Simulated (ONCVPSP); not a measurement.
# Logarithmic derivatives: Co (Z = 27), ONCV

```
Element                 : Co
Generator               : ONCVPSP 4.0.1
Type                    : optimised norm-conserving Vanderbilt (ONCV)
Functional              : PBE
Relativity              : scalar-relativistic
Frozen core             : [Ne] 3s2
Valence charge          : 15
Reference configuration : 3p6 3d8 4s1
Partial waves           : 4s: rc 2.35 bohr, ncon 5, nbas 8, qcut 3.5 1/bohr, 2 projectors, debl 2.2 Ha; 3p: rc 0.90 bohr, ncon 3, nbas 7, qcut 11.1 1/bohr, 2 projectors, debl 0.6 Ha; 3d: rc 1.65 bohr, ncon 4, nbas 8, qcut 7.9 1/bohr, 2 projectors, debl 2.3 Ha; f scattering state at 0.07 Ha: rc 2.00 bohr, ncon 4, nbas 7, qcut 6.4 1/bohr, 2 projectors, debl 2 Ha
Local potential         : polynomial inside 0.70 bohr (lpopt 5, dvloc0 3 Ha)
Core correction         : Teter function, fcfact 4.75, rcfact 1.15
```

In the p channel the program set the typed energies aside and used -2.241, 0.250 Ha.

The phase is arctan(r·R′/R) of the radial function R(r), unwrapped; energies in Ha, scanned from -4 to 5 Ha. A pole is an energy at which the radial function vanishes at the test radius. The pseudo phase is shifted by a multiple of π to meet the all-electron one at the reference energy, and phase errors are pseudo minus all-electron; the curves can meet again beyond the range given. Levels narrower than the energy grid can be missing from the lists of poles. n/a: not evaluated, since a narrow level or a reset projector energy made the automatic matching unsafe.

| channel | radius (bohr) | reference energy (Ha) | poles, all-electron | poles, pseudo | unbroken range about the reference energy with phases within 0.05 rad | phase error 1 Ha above the reference energy (rad) |
| --- | --- | --- | --- | --- | --- | --- |
| s | 2.39 | -0.16 | 1.10 | 1.10, 4.95 | n/a | n/a |
| p | 0.91 | -2.24 | 2.28 | 2.28 | the whole range | +0.000 |
| d | 1.68 | -0.16 | 0.24 | 0.24 | the whole range | -0.001 |
| f | 2.03 | 0.07 | 3.85 | 2.86, 4.00 | below 2.8 | -0.000 |

Note: ghosts flagged at negative energy: s at -234.0 eV; GHOST(+) flagged for f at 78.2 eV. A true bound ghost makes a file unfit for plane-wave use.

Phases in the d channel:

| E (Ha) | all-electron | pseudo |
| --- | --- | --- |
| -3.98 | 1.311 | 1.310 |
| -3.74 | 1.301 | 1.300 |
| -3.50 | 1.289 | 1.289 |
| -3.26 | 1.276 | 1.276 |
| -3.02 | 1.262 | 1.261 |
| -2.78 | 1.245 | 1.244 |
| -2.54 | 1.225 | 1.224 |
| -2.30 | 1.200 | 1.199 |
| -2.06 | 1.170 | 1.169 |
| -1.82 | 1.132 | 1.131 |
| -1.58 | 1.081 | 1.080 |
| -1.34 | 1.008 | 1.006 |
| -1.10 | 0.892 | 0.891 |
| -0.86 | 0.685 | 0.683 |
| -0.62 | 0.242 | 0.240 |
| -0.38 | -0.561 | -0.562 |
| -0.14 | -1.171 | -1.171 |
| 0.10 | -1.463 | -1.463 |
| 0.34 | -1.628 | -1.628 |
| 0.58 | -1.746 | -1.747 |
| 0.82 | -1.851 | -1.852 |
| 1.06 | -1.961 | -1.962 |
| 1.30 | -2.095 | -2.095 |
| 1.54 | -2.275 | -2.276 |
| 1.78 | -2.540 | -2.540 |
| 2.02 | -2.922 | -2.922 |
| 2.26 | -3.373 | -3.373 |
| 2.50 | -3.757 | -3.757 |
| 2.74 | -4.018 | -4.019 |
| 2.98 | -4.190 | -4.191 |
| 3.22 | -4.306 | -4.307 |
| 3.46 | -4.389 | -4.390 |
| 3.70 | -4.451 | -4.453 |
| 3.94 | -4.500 | -4.502 |
| 4.18 | -4.539 | -4.541 |
| 4.42 | -4.572 | -4.574 |
| 4.66 | -4.600 | -4.602 |
| 4.90 | -4.624 | -4.627 |

Cost: the ONCVPSP run behind this took 5 s on one thread (processor not recorded).
